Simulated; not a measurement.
Polarisability of the dubnium ion Db5+, [Rn] 5f14, at imaginary frequency. All-electron calculation, scalar-relativistic Kohn-Sham, LB94 model potential, spin-polarised, spherical densities, finite nucleus; Fermi nuclear charge, rms radius 5.96 fm (estimated from 0.836 A^(1/3) + 0.57 fm). Program: a radial shooting solver on a logarithmic mesh with Libxc functionals. Response by self-consistent Sternheimer equations with the Hartree and adiabatic LDA kernel, the relativistic mass of each level held fixed and spin-orbit coupling left out.

w (hartree)  alpha1(iw) (bohr^3)  alpha2(iw) (bohr^5)
0.00266                    3.588                5.114
0.0143                     3.588                5.114
0.0360                     3.587                5.113
0.0697                     3.583                5.111
0.118                      3.573                5.104
0.186                      3.552                5.089
0.280                      3.508                5.057
0.413                      3.420                4.991
0.605                      3.253                4.857
0.892                      2.953                4.593
1.35                       2.469                4.090
2.12                       1.804                3.226
3.59                       1.082                2.034
6.94                      0.4720               0.8835
17.5                      0.1133               0.1996

Static values: alpha1 = 3.588 bohr^3 (0.5317 angstrom^3; uncoupled 7.122), alpha2 = 5.114 bohr^5, alpha3 = 26.05 bohr^7. C6 = 21.38, C8 = 173.4, triple-dipole C9 = 53.93 atomic units. One-pole (London) frequency 4 C6 / (3 alpha1^2) = 2.214 hartree, against 3.186 for minus the highest occupied eigenvalue.

The calculation behind this took 2 s of wall time on one thread (processor not recorded).
